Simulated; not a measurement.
A set of 12 reactions (ligand exchange), with CCSD(T)/CBS values in kJ/mol:

| reaction | ΔE |
| --- | --- |
| `C[SiH](C)[NH][GaH2]` + `CNC` → `CN(C)[SiH](C)C` + `[NH2][GaH2]` | 12.9 |
| `B[SiH2]B[SiH2]C` + `C[SeH]` → `C[SiH2][Se]C` + `B[SiH2]B` | -74.6 |
| `C#[C][SnH3]` + `[SiH3]S` → `[SiH3][S][SnH3]` + `C#C` | -53.7 |
| `BS[SiH2]C` + `OC(F)F` → `C[SiH2]OC(F)F` + `BS` | -31.5 |
| `[CH3][V](=[NH])([F])[Cl]` + H–F → `[NH]=[V]([F])([F])[Cl]` + CH₄ | -128.3 |
| `N[Si](N)(N)F` + HCl → `N[Si](N)(F)Cl` + NH₃ | -46.2 |
| `CB(Cl)Cl` + HI → `ClB(Cl)I` + CH₄ | -46.2 |
| `CCOBO` + `[OH][SnH3]` → `OB[O][SnH3]` + `CCO` | -12.8 |
| `[Cl][Al]([Cl])[GeH3]` + `CN[SiH2]F` → `C[N]([GeH3])[SiH2]F` + `[Cl][AlH][Cl]` | 25.3 |
| `CB(Cl)Cl` + NH₃ → `NB(Cl)Cl` + CH₄ | -115.0 |
| `C[S][Al]([F])[F]` + `CC(C)N` → `CC(C)[NH][Al]([F])[F]` + CH₃SH | 14.7 |
| `C#[C][GeH2][SiH3]` + `OC(F)F` → `FC(F)O[SiH3]` + `C#[C][GeH3]` | -61.3 |

Calculated with an electronic-structure code (gas phase, PBE0-D4/def2-TZVP geometries, no zero-point term in ΔE). CBS: MP2 limit from def2 TZ/QZ plus the TZ coupled-cluster correction, frozen cores. This one scheme is used for every species. Functionals use def2-TZVPP. B3LYP here is the variant with VWN-RPA as its local correlation; programs differ in this. Elements past krypton have def2 core potentials. For Ga, Ge, I, Se, Sn, V outer-core shells are correlated without core-valence functions, which leaves a few kJ/mol of doubt a bond. Scalar relativity is left out up to krypton. Each species was taken in one conformer, which may not be the lowest.

Task: Give the mean, mean absolute and largest difference (level minus CCSD(T)/CBS, kJ/mol) for: r2SCAN-D4, B3LYP-D4, B2PLYP, PBE, r2SCAN, PBE0, B3LYP, HF/def2-TZVPP, SCS-MP2/def2-TZVPP, CCSD/def2-TZVPP, HF/def2-QZVPP, MP2/def2-QZVPP, SCS-MP2/def2-QZVPP, HF/CBS(def2). (Estimate.)

Result: the program gave:
| level | mean | mean absolute | largest |
| --- | --- | --- | --- |
| r2SCAN-D4 | -1.7 | 5.5 | -33.5 |
| B3LYP-D4 | -2.1 | 4.6 | -24.3 |
| B2PLYP | -2.5 | 5.1 | -29.6 |
| PBE | 3.3 | 9.6 | -32.6 |
| r2SCAN | -1.6 | 5.7 | -34.6 |
| PBE0 | 3.3 | 7.2 | -18.5 |
| B3LYP | -0.7 | 6.7 | -29.8 |
| HF/def2-TZVPP | -2.7 | 8.6 | -21.8 |
| SCS-MP2/def2-TZVPP | -3.7 | 5.9 | -17.5 |
| CCSD/def2-TZVPP | 0.9 | 4.0 | 12.0 |
| HF/def2-QZVPP | -3.2 | 9.1 | -24.4 |
| MP2/def2-QZVPP | -4.0 | 4.7 | -13.5 |
| SCS-MP2/def2-QZVPP | -4.1 | 5.1 | -14.3 |
| HF/CBS(def2) | -3.2 | 9.1 | -24.7 |

The largest T1 diagnostic in the set is 0.031, for `[CH3][V](=[NH])([F])[Cl]` (customary mark 0.02).

CCSD(T)/CBS is a level of theory with its own doubt, and the functionals carry their triple-zeta basis error, so these figures describe this set and don't rank the functionals.

Wall times of runs on species here (2 to 19 atoms): PBE0-D4/def2-TZVPP single point (43 runs), 0.15 to 11 s each on 2 to 4 threads, plus one NVIDIA H100 GPU for 4 of the runs; r2SCAN-D4/def2-TZVPP single point (43 runs), 0.5 to 16 s each on 2 to 4 threads, plus one NVIDIA H100 GPU for 4 of the runs; MP2/def2-QZVPP single point (31 runs), 5.5 to 43 s each on 2 to 4 threads, plus one NVIDIA H100 GPU for 4 of the runs; PBE0-D4/def2-TZVP vibrational analysis (36 runs), 1.2 s to 4.5 min each on 2 to 4 threads, plus one NVIDIA H100 GPU for 2 of the runs. They ran on various AMD EPYC, Arm Neoverse and Intel Xeon processors (where recorded). Some hosts and some GPUs were shared with other jobs. The program was a development build.
